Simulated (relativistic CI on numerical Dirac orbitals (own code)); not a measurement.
**Th45+: sensitivity of the levels to the model**

Base calculation: Dirac-Coulomb-Breit CI, orbitals from a KLI potential per configuration, model QED, unscaled Slater integrals.

Configuration list (outside the closed core [Ar] 3d10): 4s²4p⁶4d⁹, 4s²4p⁶4d⁸4f, 4s²4p⁵4d¹⁰, 4s²4p⁵4d⁹4f, 4s4p⁶4d¹⁰, 4s4p⁶4d⁹4f, 4s²4p⁶4d⁸5s, 4s²4p⁶4d⁷4f5s, 4s²4p⁶4d⁸5p, 4s²4p⁶4d⁸5d, 4s²4p⁵4d⁹5s. Double excitations out of closed p, d and f shells are left out; levels of such configurations are missing from the list, as are those of other unlisted configurations, and high levels can miss mixing partners.

Variants: (1) P86 correlation estimate; (2) non-relativistic limit. Shifts of the energy above 4s²4p⁶4d⁹ ²D5/2, in cm⁻¹, for the lowest level and the first level of each name with at least 55 % of one term (blank where a level changes its place among those of its configuration and J or its character, or is not in the variant):

```json
{"Level": "4s²4p⁶4d⁹ ²D5/2", "Base": "0", "Δ(1)": "0", "Δ(2)": "0"}
{"Level": "4s²4p⁶4d⁹ ²D3/2", "Base": "393594", "Δ(1)": "-2", "Δ(2)": "-393594"}
{"Level": "4s²4p⁶4d⁸4f ⁴I°15/2", "Base": "2301913", "Δ(1)": "+1306", "Δ(2)": "-136090"}
{"Level": "4s²4p⁶4d⁸4f ⁴H°13/2", "Base": "2325209", "Δ(1)": "+1306", "Δ(2)": "-148593"}
{"Level": "4s²4p⁶4d⁸4f ⁴F°3/2", "Base": "2540885", "Δ(1)": "+1307", "Δ(2)": ""}
{"Level": "4s²4p⁶4d⁸4f ⁴I°11/2", "Base": "2594782", "Δ(1)": "+1306", "Δ(2)": ""}
{"Level": "4s²4p⁶4d⁸4f ²K°13/2", "Base": "2619673", "Δ(1)": "+1306", "Δ(2)": ""}
{"Level": "4s²4p⁶4d⁸4f ⁴I°13/2", "Base": "2697151", "Δ(1)": "+1306", "Δ(2)": ""}
{"Level": "4s²4p⁶4d⁸4f ²K°15/2", "Base": "2725455", "Δ(1)": "+1306", "Δ(2)": "-506948"}
```

At this charge energies of transitions that change n are usually good to better than 1 %, and those within a shell (Δn = 0) to a few per cent.

Ionisation energy from the two ground configurations alone: base 2454.98 eV; P86 correlation estimate 2457.27 eV. The NIST ASD value (theoretical) is 2455 eV.

LS names give the leading component of a level, which can be under half, so a name can repeat, a term be missing and a line seem to break the LS rules.

Run times: 3 timed runs behind this took 0.46 to 0.78 s of wall time each, on one thread of Arm Neoverse V2. The hosts were shared with other jobs.
